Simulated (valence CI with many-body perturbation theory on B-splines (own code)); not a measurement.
## E1 line list for Db⁹¹⁺

Calculated by configuration interaction combined with many-body perturbation theory (CI+MBPT): four valence electrons over a frozen Dirac-Fock core [Ne], a basis of 11 s, 11 p, 10 d, 8 f, 5 g, 2 h functions for each j, with the one-electron correlation potential Σ1 (screened to all orders), the two-electron term Σ2, the three-electron term Σ3, Breit, model QED; selected single and double excitations, second order for the rest, scaled by the run's own slope (own B-spline code, finite nucleus).

The last digits are not significant, and no measured levels were compared; by estimate large intervals hold to a few tenths of a per cent, small ones and those within an open d or f shell to about a per cent. Among the levels kept, up to 690 cm⁻¹ of a level comes from second order outside the variational space, and about a tenth of that is noise between levels of different J, which matters for small intervals.

Lines 201 to 250 of 479 in falling wavelength, among levels below 559.57 Ry, chosen from the strongest by gf and those to the six lowest levels. Wavelengths and rates use the calculated energies. Electric multipoles are in the length gauge, E1 and E2 with the static RPA response of the core. Weak lines are less certain than strong ones. Lines between different terms over intervals too small for the method are left out, as are lines whose strength nearly cancels. The highest levels of a list are the least certain.

Levels are named by their leading jj configuration (3d3/2^4 stands for four electrons in 3d with j = 3/2), which in mixed levels can hold well under half, so a name can repeat and another be missing. Letters in brackets count levels of one name in rising energy.

```tsv
λ vac (nm)	Upper	Lower	A (s⁻¹)	S (a.u.) with core polarisation	S without
0.5173	(3s 3p3/2^2 3d5/2) J=3 [a]	(3s^2 3p3/2 3d5/2) J=2	3.57e+13	1.71e-02	1.73e-02
0.5172	(3s 3p3/2 3d3/2^2) J=3 [a]	(3s 3p1/2 3p3/2 3d3/2) J=2 [d]	5.14e+12	2.46e-03	2.48e-03
0.5171	(3s 3p1/2 3p3/2 3d3/2) J=2 [b]	(3s 3p1/2^2 3p3/2) J=1	1.61e+13	5.50e-03	5.56e-03
0.5167	(3s 3p1/2 3p3/2 3d3/2) J=3 [a]	(3s 3p1/2^2 3p3/2) J=2	1.32e+12	6.27e-04	6.34e-04
0.5167	(3s 3p3/2^2 3d5/2) J=2 [b]	(3s^2 3p3/2 3d5/2) J=1	3.40e+13	1.16e-02	1.17e-02
0.5165	(3p1/2 3p3/2^2 3d3/2) J=1 [b]	(3s 3p1/2 3p3/2 3d3/2) J=2 [e]	2.37e+13	4.83e-03	4.88e-03
0.5165	(3s 3p1/2 3p3/2 3d5/2) J=4 [c]	(3s^2 3p1/2 3d5/2) J=3	2.05e+13	1.26e-02	1.27e-02
0.5165	(3s 3p3/2^2 3d3/2) J=1 [a]	(3s 3p1/2 3p3/2^2) J=1 [a]	1.33e+13	2.71e-03	2.74e-03
0.5164	(3s 3p1/2 3p3/2 3d3/2) J=1 [d]	(3s^2 3p1/2 3d3/2) J=1	9.80e+12	2.00e-03	2.02e-03
0.5163	(3s 3p3/2^2 3d5/2) J=4 [b]	(3s^2 3p3/2 3d5/2) J=3	3.78e+13	2.31e-02	2.34e-02
0.5163	(3s 3p3/2 3d3/2^2) J=2 [a]	(3s 3p1/2 3p3/2 3d3/2) J=1 [b]	6.89e+12	2.34e-03	2.37e-03
0.5163	(3s 3p1/2 3p3/2^2) J=0	(3s^2 3p1/2 3p3/2) J=1	1.29e+13	8.76e-04	8.85e-04
0.5162	(3s 3p1/2 3p3/2 3d5/2) J=3 [c]	(3s^2 3p1/2 3d5/2) J=2	3.40e+13	1.62e-02	1.63e-02
0.5161	(3s 3p3/2 3d3/2^2) J=3 [c]	(3s 3p1/2 3p3/2 3d3/2) J=2 [f]	1.77e+14	8.38e-02	8.48e-02
0.5158	(3s 3p1/2 3d3/2 3d5/2) J=4 [b]	(3s 3p1/2^2 3d5/2) J=3	5.18e+12	3.16e-03	3.19e-03
0.5157	(3s 3p3/2^3) J=2	(3s^2 3p3/2^2) J=2	6.67e+13	2.26e-02	2.28e-02
0.5154	(3p1/2 3p3/2 3d3/2^2) J=1 [a]	(3p1/2^2 3p3/2 3d3/2) J=2	2.03e+13	4.12e-03	4.16e-03
0.5153	(3s 3p3/2 3d3/2^2) J=1 [c]	(3s^2 3d3/2^2) J=0 [b]	1.23e+14	2.49e-02	2.52e-02
0.5152	(3s 3p3/2^2 3d3/2) J=1 [a]	(3s 3p1/2 3p3/2^2) J=2 [b]	1.58e+13	3.19e-03	3.23e-03
0.5150	(3p1/2 3p3/2^2 3d3/2) J=3	(3s 3p1/2 3p3/2 3d3/2) J=2 [c]	4.04e+13	1.91e-02	1.93e-02
0.5150	(3s 3p1/2 3p3/2^2) J=2 [b]	(3s^2 3p1/2 3p3/2) J=2	2.32e+13	7.82e-03	7.90e-03
0.5148	(3s 3p3/2^2 3d3/2) J=3 [b]	(3s^2 3p3/2 3d3/2) J=2	6.83e+13	3.22e-02	3.26e-02
0.5148	(3p1/2 3p3/2^2 3d3/2) J=1 [c]	(3s 3p1/2 3p3/2 3d3/2) J=1 [d]	1.89e+13	3.82e-03	3.86e-03
0.5148	(3s 3p1/2 3p3/2 3d3/2) J=2 [c]	(3s^2 3p1/2 3d3/2) J=2	1.85e+13	6.23e-03	6.29e-03
0.5146	(3s 3p1/2 3p3/2 3d5/2) J=1 [b]	(3s^2 3p1/2 3d5/2) J=2	1.57e+13	3.16e-03	3.19e-03
0.5146	(3p1/2^2 3p3/2 3d5/2) J=3	(3s 3p1/2^2 3d5/2) J=2	5.52e+12	2.60e-03	2.62e-03
0.5144	(3p1/2 3p3/2^2 3d3/2) J=2 [b]	(3s 3p1/2 3p3/2 3d3/2) J=1 [c]	3.10e+13	1.04e-02	1.05e-02
0.5141	(3s 3p1/2^2 3p3/2) J=1	(3s^2 3p1/2^2) J=0	9.94e+12	2.00e-03	2.02e-03
0.5140	(3p1/2 3p3/2 3d3/2^2) J=3	(3p1/2^2 3p3/2 3d3/2) J=2	3.28e+13	1.54e-02	1.56e-02
0.5139	(3p1/2 3p3/2^2 3d3/2) J=2 [b]	(3s 3p1/2 3p3/2 3d3/2) J=3 [c]	2.41e+13	8.08e-03	8.16e-03
0.5138	(3s 3p1/2 3p3/2 3d3/2) J=2 [c]	(3s 3p1/2^2 3p3/2) J=1	4.66e+12	1.56e-03	1.58e-03
0.5138	(3s 3p1/2 3p3/2^2) J=1 [a]	(3s^2 3p1/2 3p3/2) J=2	9.23e+10	1.85e-05	1.88e-05
0.5135	(3s 3p3/2^2 3d5/2) J=3 [c]	(3s^2 3p3/2 3d5/2) J=3	5.97e+13	2.79e-02	2.82e-02
0.5133	(3p1/2 3p3/2 3d3/2^2) J=3	(3s 3p1/2 3d3/2^2) J=3	3.21e+13	1.50e-02	1.52e-02
0.5133	(3p1/2 3p3/2^2 3d3/2) J=2 [b]	(3s 3p1/2 3p3/2 3d3/2) J=1 [b]	1.05e+13	3.51e-03	3.54e-03
0.5133	(3s 3p3/2^2 3d3/2) J=0	(3s^2 3p3/2 3d3/2) J=1	3.69e+13	2.46e-03	2.49e-03
0.5127	(3s 3p3/2^2 3d5/2) J=1 [b]	(3s^2 3p3/2 3d5/2) J=1	5.50e+13	1.10e-02	1.11e-02
0.5126	(3p1/2 3p3/2 3d3/2^2) J=4	(3s 3p1/2 3d3/2^2) J=3	2.00e+13	1.20e-02	1.21e-02
0.5126	(3s 3p3/2^2 3d3/2) J=3 [a]	(3s 3p1/2 3p3/2^2) J=2 [b]	1.65e+13	7.67e-03	7.75e-03
0.5125	(3s 3p3/2 3d3/2^2) J=3 [a]	(3s 3p1/2 3p3/2 3d3/2) J=3 [b]	8.29e+12	3.85e-03	3.89e-03
0.5123	(3s 3p1/2 3p3/2^2) J=2 [b]	(3s^2 3p1/2 3p3/2) J=1	4.88e+12	1.62e-03	1.64e-03
0.5120	(3s 3p3/2^2 3d5/2) J=2 [a]	(3s^2 3p3/2 3d5/2) J=2	7.88e+12	2.61e-03	2.64e-03
0.5118	(3p1/2^2 3p3/2 3d3/2) J=2	(3s 3p1/2^2 3d3/2) J=1	2.87e+13	9.48e-03	9.59e-03
0.5117	(3p1/2^2 3p3/2^2) J=0	(3s 3p1/2^2 3p3/2) J=1	2.18e+13	1.44e-03	1.45e-03
0.5116	(3s 3p3/2 3d3/2^2) J=3 [b]	(3s 3p1/2 3p3/2 3d3/2) J=2 [d]	2.43e+13	1.12e-02	1.14e-02
0.5115	(3p1/2 3p3/2^2 3d3/2) J=2 [b]	(3s 3p1/2 3p3/2 3d3/2) J=3 [b]	2.26e+13	7.45e-03	7.53e-03
0.5114	(3s 3p3/2 3d3/2^2) J=0	(3s 3p1/2 3p3/2 3d3/2) J=1 [b]	2.90e+13	1.92e-03	1.94e-03
0.5112	(3s 3p1/2 3p3/2 3d5/2) J=3 [d]	(3s^2 3p1/2 3d5/2) J=3	2.10e+13	9.69e-03	9.79e-03
0.5112	(3p1/2 3p3/2^3) J=1	(3s 3p1/2 3p3/2^2) J=2 [b]	1.29e+13	2.54e-03	2.57e-03
0.5111	(3s 3p1/2 3p3/2 3d3/2) J=3 [b]	(3s^2 3p1/2 3d3/2) J=2	2.49e+13	1.15e-02	1.16e-02
```

Time and hardware: the calculation behind this took 2.1 min of wall time on one thread of Arm Neoverse V1. The host was shared, so the time is rough.
